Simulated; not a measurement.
Re4+, configuration [Xe] 4f14 5d1 6s2 (not the ground configuration).

All-electron calculation, Dirac Kohn-Sham, LDA (Slater exchange, Perdew-Zunger correlation), spin-unpolarised, spherical densities, finite nucleus; open shells fill j = l - 1/2 first; Fermi nuclear charge, rms radius 5.3698 fm. Program: a radial shooting solver on a logarithmic mesh with Libxc functionals.

Energy parts (eV):
| part | energy |
|---|---|
| total | -454467.55 |
| kinetic | 513567.70 |
| electron-nucleus | -1133244.43 |
| Hartree | 173952.48 |
| exchange-correlation | -8743.31 |

Orbitals (lengths in bohr, moments of r in powers of bohr; <r^-3> diverges for s and p1/2):
orbital  occ.  eigenvalue (eV)  <r^-3>      <r^2>      <r>  small-component weight
1s1/2       2        -71525.96       -  0.0004487  0.01805                8.01e-02
2s1/2       2        -12439.17       -   0.006827  0.07564                1.82e-02
2p1/2       2        -11911.69       -   0.004863  0.06248                1.83e-02
2p3/2       4        -10473.67   17090   0.006060  0.07055                1.65e-02
3s1/2       2        -2920.067       -    0.04456   0.1971                6.00e-03
3p1/2       2        -2683.382       -    0.04080   0.1871                5.96e-03
3p3/2       4        -2371.150    3887    0.04736   0.2020                5.43e-03
3d3/2       4        -1971.080   674.0    0.03661   0.1765                5.32e-03
3d5/2       6        -1903.230   570.5    0.03841   0.1811                5.17e-03
4s1/2       2        -650.6176       -     0.2196   0.4408                1.99e-03
4p1/2       2        -551.7665       -     0.2258   0.4451                1.91e-03
4p3/2       4        -478.6820   909.8     0.2609   0.4788                1.70e-03
4d3/2       4        -315.7838   138.9     0.2824   0.4935                1.50e-03
4d5/2       6        -302.2751   115.0     0.2954   0.5050                1.45e-03
4f5/2       6         -96.8188   21.72     0.4045   0.5721                1.06e-03
4f7/2       8         -94.2879   20.69     0.4167   0.5805                1.04e-03
5s1/2       2        -137.0992       -      1.170    1.022                4.73e-04
5p1/2       2        -106.3988       -      1.382    1.108                4.02e-04
5p3/2       4         -94.5583   146.4      1.610    1.196                3.50e-04
5d3/2       1         -52.4561   14.43      2.639    1.520                2.16e-04
5d5/2       0         -51.0767   11.88      2.760    1.555                2.07e-04
6s1/2       2         -43.1873       -      5.915    2.307                1.12e-04

The highest occupied level is 6s1/2 at -43.187 eV. The configuration is held as typed, so some empty levels lie below it. The electron density at the nucleus is 1.541e+06 e/bohr^3.

The run behind this needed 0.18 s of wall time on one thread (processor not recorded).
